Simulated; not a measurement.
No III, configuration [Xe] 4f14 5d10 5f14 6s1.75 6p6 6f0.25 (fractional occupations, a model configuration). All-electron calculation, non-relativistic Kohn-Sham, RPBE, spin-unpolarised, spherical densities, point nucleus; relativity is left out, which matters for an element this heavy. Program: a radial shooting solver on a logarithmic mesh with Libxc functionals. Some entries of the table are withheld. Estimate them.

orbital  occ.  eigenvalue (eV)  <r> (bohr)
1s          2        -124476.9     0.01481
2s          2        -22048.39         (1)
2p          6        -21406.61     0.05202
3s          2              (2)      0.1525
3p          6        -5426.457      0.1443
3d         10        -4826.758      0.1245
4s          2        -1530.348      0.3195
4p          6        -1376.553      0.3173
4d         10        -1088.426      0.3100
4f         14        -684.7086      0.2905
5s          2        -342.4113      0.6427
5p          6        -278.9754      0.6642
5d         10        -165.9143      0.7213
6s       1.75         -55.5618       1.476
6p          6         -38.4590       1.664
5f         14         -31.1866      0.9655
6f       0.25          -5.1503       6.518

Answer. 
(1) 2s <r> (bohr): 0.06176
(2) 3s eigenvalue (eV): -5747.612

The run behind this took 0.16 s of wall time on one thread of Arm Neoverse V2. The host was shared with other jobs, which can slow a run.
